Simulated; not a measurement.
Task: Charge is removed step by step from the 2p down level of neutral californium, starting from [He] 2s2 2p(up 3, down 3) 3s2 3p6 3d10 4s2 4p6 4d10 4f14 5s2 5p6 5d10 5f10 6s2 6p6 7s2. All-electron calculation, scalar-relativistic Kohn-Sham, r2SCAN, spin-polarised, spherical densities, finite nucleus; open shells are filled with parallel spins first (spin-orbit coupling, left out, can overturn this in heavy ions); meta-GGA in the generalised Kohn-Sham scheme; Fermi nuclear charge, rms radius 5.84 fm (estimated from 0.836 A^(1/3) + 0.57 fm). Program: a radial shooting solver on a logarithmic mesh with Libxc functionals. At the starting occupation the eigenvalue is -21116 eV. Estimate the energy to remove one whole electron from this level, the eigenvalue at the end, and how far E(n) bends from a straight line.

Result: Delta-SCF 21221 eV; final eigenvalue -21435 eV; the deviation from the straight line is -40.056 eV at 0.5 electron removed, the largest on the grid computed. Slater's transition state (half an electron removed) gives 21276 eV. Integrating minus the eigenvalue over the occupation (Janak's theorem) gives 21276 eV. In this scalar-relativistic scheme the density is built from large components alone, so the theorem holds only approximately. The mean slope of the eigenvalue, de/dn, is 320 eV per electron.

Time and hardware: 5 timed runs behind this needed 0.44 to 0.69 s of wall time each (median 0.44 s), on one thread (processor not recorded).
